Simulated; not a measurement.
Results of a calculation; reference values are marked as such.
Bk2.75+, 94.25 electrons, occupied as [Xe] 4f14 5d10 5f(up 4.5, down 4.5) 6p6 6s(up 1, down 0.25) (fractional occupations, a model configuration).

Code: a radial shooting solver on a logarithmic mesh with Libxc functionals. Model: scalar-relativistic Kohn-Sham, PBE, spin-polarised, spherical densities, point nucleus.

Energy parts (eV):
part                       energy
total                  -872798.09
kinetic                1054274.72
electron-nucleus      -2232894.64
Hartree                 319958.11
exchange-correlation    -14136.29

Orbitals (lengths in bohr, moments of r in powers of bohr):
orbital  occ.  eigenvalue (eV)      <r^2>       <r^4>
1s up       1        -132397.3  0.0002237   1.460e-07
1s down     1        -132397.3  0.0002237   1.460e-07
2s up       1        -25288.16   0.003321  0.00001947
2s down     1        -25288.13   0.003321  0.00001947
2p up       3        -20563.76   0.003069  0.00001887
2p down     3        -20563.72   0.003069  0.00001887
3s up       1        -6509.461    0.02130   0.0006856
3s down     1        -6509.425    0.02130   0.0006856
3p up       3        -5215.729    0.02340   0.0008570
3p down     3        -5215.693    0.02340   0.0008570
3d up       5        -4192.129    0.01958   0.0006667
3d down     5        -4192.094    0.01958   0.0006667
4s up       1        -1726.729    0.09720     0.01348
4s down     1        -1726.673    0.09719     0.01348
4p up       3        -1305.563     0.1153     0.01932
4p down     3        -1305.500     0.1153     0.01932
4d up       5        -916.0134     0.1250     0.02388
4d down     5        -915.9433     0.1250     0.02388
4f up       7        -514.5856     0.1203     0.02527
4f down     7        -514.5166     0.1203     0.02527
5s up       1        -410.3338     0.4033      0.2272
5s down     1        -410.2241     0.4032      0.2270
5p up       3        -277.0208     0.5187      0.3829
5p down     3        -276.8962     0.5183      0.3821
5d up       5        -146.1281     0.7078      0.7542
5d down     5        -145.9112     0.7064      0.7509
5f up     4.5         -27.9861      1.697       5.940
5f down   4.5         -27.5730      1.704       6.034
6s up       1         -79.0397      1.938       5.372
6s down  0.25         -78.4361      1.943       5.409
6p up       3         -47.5077      3.000       13.30
6p down     3         -47.0304      3.022       13.52

The highest occupied level is 5f down at -27.573 eV. Summed over all electrons, <r^2> = 51.01 bohr^2, which gives a Langevin (diamagnetic) susceptibility term of -40.4 x 10^-6 cm^3/mol. The density falls to 0.001 e/bohr^3 at r = 3.47 bohr. Spin moment in Bohr magnetons: 0.75.

Run time: the run behind this took 0.41 s (wall time) on one thread (processor not recorded).
